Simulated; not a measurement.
Species: the hassium ion Hs3+. Configuration: [Rn] 5f14 6d4 7s1. Calculated with a radial shooting solver on a logarithmic mesh with Libxc functionals: Dirac Kohn-Sham, PBEsol, spin-unpolarised, spherical densities, point nucleus; open shells fill j = l - 1/2 first.

Unscreened Slater integrals over Kohn-Sham orbitals (hartree). Large and small components are both included. Empty in this configuration: 6d5/2.

integral,value
"F0(7s1/2,7s1/2)",0.37811
"F0(7s1/2,6d3/2)",0.42267
"G2(7s1/2,6d3/2)",0.14379
"F0(7s1/2,5f7/2)",0.47730
"G3(7s1/2,5f7/2)",0.024894
"F0(7s1/2,6p3/2)",0.44879
"G1(7s1/2,6p3/2)",0.070919
"F0(7s1/2,6d5/2)",0.41599
"G2(7s1/2,6d5/2)",0.15849
"F0(6d3/2,6d3/2)",0.51145
"F2(6d3/2,6d3/2)",0.27508
"F0(6d3/2,5f7/2)",0.63202
"F2(6d3/2,5f7/2)",0.20006
"G3(6d3/2,5f7/2)",0.069773
"G5(6d3/2,5f7/2)",0.055006
"F0(6d3/2,6p3/2)",0.57170
"F2(6d3/2,6p3/2)",0.29341
"G1(6d3/2,6p3/2)",0.35163
"G3(6d3/2,6p3/2)",0.22074
"F0(6d3/2,6d5/2)",0.49726
"F2(6d3/2,6d5/2)",0.26685
"G2(6d3/2,6d5/2)",0.26572
"G4(6d3/2,6d5/2)",0.17871
"F0(5f7/2,5f7/2)",1.1123
"F2(5f7/2,5f7/2)",0.56289
"F4(5f7/2,5f7/2)",0.37317
"F6(5f7/2,5f7/2)",0.27641
"F0(5f7/2,6p3/2)",0.78462
"F2(5f7/2,6p3/2)",0.31288
"G2(5f7/2,6p3/2)",0.15449
"G4(5f7/2,6p3/2)",0.12189
"F0(5f7/2,6d5/2)",0.60244
"F2(5f7/2,6d5/2)",0.17987
"F4(5f7/2,6d5/2)",0.089858
"G1(5f7/2,6d5/2)",0.066852
"G3(5f7/2,6d5/2)",0.058182
"G5(5f7/2,6d5/2)",0.046328
"F0(6p3/2,6p3/2)",0.66759
"F2(6p3/2,6p3/2)",0.36649
"F0(6p3/2,6d5/2)",0.55068
"F2(6p3/2,6d5/2)",0.27479
"G1(6p3/2,6d5/2)",0.31506
"G3(6p3/2,6d5/2)",0.19827
"F0(6d5/2,6d5/2)",0.48448
"F2(6d5/2,6d5/2)",0.26085
"F4(6d5/2,6d5/2)",0.17532

Cost: the run behind this took 0.27 s of wall time on one thread (processor not recorded).
